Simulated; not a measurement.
Program: an electronic-structure code.

input.yaml

```yaml
crystal:
  periodic: [false, false, false]
  atoms:
    - { symbol: O, position_ang: [-2.197934, 0.210828, 2.121488] }
    - { symbol: Si, position_ang: [-0.82438, -0.568736, 1.386661] }
    - { symbol: Si, position_ang: [0.214816, 0.614442, -0.276825] }
    - { symbol: Si, position_ang: [1.936784, -0.541578, -1.179115] }
    - { symbol: S, position_ang: [-1.103081, 1.217194, -1.868013] }
    - { symbol: H, position_ang: [-2.888098, 0.214532, 1.348674] }
    - { symbol: H, position_ang: [0.097964, -0.771192, 2.498532] }
    - { symbol: H, position_ang: [-1.195359, -1.892933, 0.87395] }
    - { symbol: H, position_ang: [0.763861, 1.828967, 0.329446] }
    - { symbol: H, position_ang: [2.638782, 0.241622, -2.186017] }
    - { symbol: H, position_ang: [2.89834, -0.906203, -0.148498] }
    - { symbol: H, position_ang: [1.480864, -1.771402, -1.809834] }
    - { symbol: H, position_ang: [-1.80226, 2.089658, -1.075749] }
basis:
  gaussian: { orbitals: STO-3G }
hamiltonian:
  xc: pbe
md:
  timestep: 0.5
  n_steps: 25
  ensemble: npt_langevin
  temperature: 700.0
  initial_velocities: maxwell_boltzmann
  seed: 176888
  friction: 0.01
  masses: [{ species: H, mass: 10.0 }]
  pressure: 1.0
scf:
  lower_state_search: "off"
```

Command:

```bash
$ dft run input.yaml --threads 1 --pin off --max-ram 2048MiB --backend cpu --events-out ev --progress --plain --runs-dir out
```

Problem. What happens when this is run?

Solution. The input was rejected before any iteration.

```
Error: invalid value for `basis.gaussian`: such a run doesn't read md.pressure; remove what it names
```

The PBE/STO-3G dynamics run behind this (13 atoms in its input) lasted 0.03 s of wall time on one thread of Arm Neoverse V1. The host was shared, so the time is rough. The program was a development build.
